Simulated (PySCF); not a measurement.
# Dy(CN)2 at several levels of theory

Computed with PySCF 2.14.0 (density fitting, no spin-orbit coupling) at the geometry relaxed with PBE0:

```xyz
5
Dy(CN)2 (singlet in the valence; each metal's 4f electrons, 10 of them, lie in its core potential, out of spins and levels)
Dy    0.0000    0.0000   -0.0214
C     2.3543    0.0000    0.8084
N     3.5052    0.0000    1.0048
C    -2.3543    0.0000    0.8084
N    -3.5052    0.0000    1.0048
```

```csv
level,basis,state,HOMO (eV),gap (eV),charge on Dy1 (e),population of f-type functions on Dy1 (polarisation alone where 4f lies in the core),dipole about the centre of mass (D),largest force component (eV/Å)
PBE0,"Dy lcecp-0-SVP with ECP56, C def2-SVP, N def2-SVP",singlet,–,–,1.02,0.01,6.16,0.00
B3LYP,the same,singlet,–,–,0.95,0.01,6.09,0.18
PBE0,"Dy lcecp-0-TZVP with ECP56, C def2-TZVP, N def2-TZVP",singlet,–,–,1.35,0.01,6.21,0.88
```

In the lcecp rows the 4f levels are missing from HOMO and gap, and the state counts the valence alone.

Charges are Mulliken's, which hang on the basis. The relaxation used the grid (50, 194), these runs (75, 302) or, all-electron (x2c bases, spin-free X2C Hamiltonian), (99, 590).

(1) What does M06-L with Dy lcecp-0-SVP with ECP56, C def2-SVP, N def2-SVP give here?

An lcecp potential fixes the number of 4f electrons, so in runs with it no electron can move into or out of that shell; real Dy(II) is rare or takes another configuration.

Results:

(1) state singlet, charge on Dy1 (e) 1.07, population of f-type functions on Dy1 (polarisation alone where 4f lies in the core) 0.01, dipole about the centre of mass (D) 6.24, largest force component (eV/Å) 0.66. Time: 4.3 s on 2 threads of Arm Neoverse V2, on a shared host, from an already converged density.
